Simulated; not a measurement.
H₄Al₂F₄N₂, singlet, geometry from GFN2-xTB (such geometries of metal compounds can be far from the true shape). Base run: the program with MP2/pcseg-1.

The input:
Input:
```yaml
crystal:
  periodic: [false, false, false]
  atoms:
    - {symbol: Al, position_ang: [1.33960302, -0.03754370, -0.02290209]}
    - {symbol: Al, position_ang: [-1.33960302, 0.03754370, 0.02290209]}
    - {symbol: N, position_ang: [0.03897850, 1.40301869, -0.02003304]}
    - {symbol: H, position_ang: [0.04165688, 2.00172129, -0.84482882]}
    - {symbol: H, position_ang: [0.07019173, 2.02423356, 0.78734413]}
    - {symbol: F, position_ang: [2.12685349, -0.03881342, 1.41993496]}
    - {symbol: F, position_ang: [2.07594863, -0.07897428, -1.49178681]}
    - {symbol: N, position_ang: [-0.03897850, -1.40301869, 0.02003304]}
    - {symbol: H, position_ang: [-0.07019173, -2.02423356, -0.78734413]}
    - {symbol: H, position_ang: [-0.04165688, -2.00172129, 0.84482882]}
    - {symbol: F, position_ang: [-2.07594863, 0.07897428, 1.49178681]}
    - {symbol: F, position_ang: [-2.12685349, 0.03881342, -1.41993496]}
basis:
  gaussian:
    orbitals: pcseg-1.json
magnetization: {spin_polarized: false}
correlation: {method: mp2}
```
The basis file holds pcseg-1 in the JSON format of the Basis Set Exchange.

Each row names what was changed in the base input (with any setting that the change needs).

```
change               basis functions      E (Eh)  MP2 correlation (Eh)  core-seconds (rough)
-------------------  ---------------  ----------  --------------------  --------------------
base                             140  -994.34780              -1.21259                     4
basis = STO-3G            (withheld)  (withheld)            (withheld)                   0.8
basis = 6-31G                     88  (withheld)            (withheld)                     2
basis = pcseg-0                   88  (withheld)            (withheld)                     2
basis = def2-SV(P)               128  -993.93103              -1.18914                     4
basis = def2-SVP                 140  -993.97908              -1.21425                     5
basis = 6-31G**                  148  -994.46900              -1.16219                     4
basis = 6-311G**                 186  -994.78719              -1.31749                     7
basis = def2-SVPD                212  -994.08862              -1.28192                    10
basis = aug-pcseg-1              228  -994.44331              -1.26459                    20
basis = pcseg-2                  304  -995.11416              -1.55757                    20
basis = cc-pV(T+d)Z       (withheld)  (withheld)            (withheld)                    20
basis = def2-TZVPP               326  -995.17385              -1.58921                    20
```

Q: What belongs in the gaps?

A: 
- basis = STO-3G, basis functions: 52
- basis = STO-3G, E (Eh): -980.59199
- basis = STO-3G, MP2 correlation (Eh): -0.20320
- basis = 6-31G, E (Eh): -993.90410
- basis = 6-31G, MP2 correlation (Eh): -0.78069
- basis = pcseg-0, E (Eh): -992.07311
- basis = pcseg-0, MP2 correlation (Eh): -0.77358
- basis = cc-pV(T+d)Z, basis functions: 314
- basis = cc-pV(T+d)Z, E (Eh): -995.16108
- basis = cc-pV(T+d)Z, MP2 correlation (Eh): -1.59981

Totals compare only among sets that treat the same electrons; sets with core potentials leave the core out.
